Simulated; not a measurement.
Method: scalar-relativistic Kohn-Sham, LB94 model potential, spin-polarised, spherical densities, finite nucleus; open shells are filled with parallel spins first (spin-orbit coupling, left out, can overturn this in heavy ions); Fermi nuclear charge, rms radius of each element as measured or else 0.836 A^(1/3) + 0.57 fm; computed with a radial shooting solver on a logarithmic mesh with Libxc functionals. Response by self-consistent Sternheimer equations with the Hartree and adiabatic LDA kernel, the relativistic mass of each level held fixed and spin-orbit coupling left out. For heavy and open-shell atoms this level of theory can miss by tens of per cent. Rank Am, Ta2+, V, Np+, Pt+, Ra, Sc3+ (NIST ground configurations) by static dipole polarisability, largest first.

Answer. Ra 168.4, Am 102.9, V 69.60, Np+ 54.45, Pt+ 14.05, Ta2+ 12.83, Sc3+ 2.204 bohr^3.

Run times: 7 timed runs behind this took 0.4 to 2 s of wall time each (median 1.5 s), on one thread (processor not recorded).
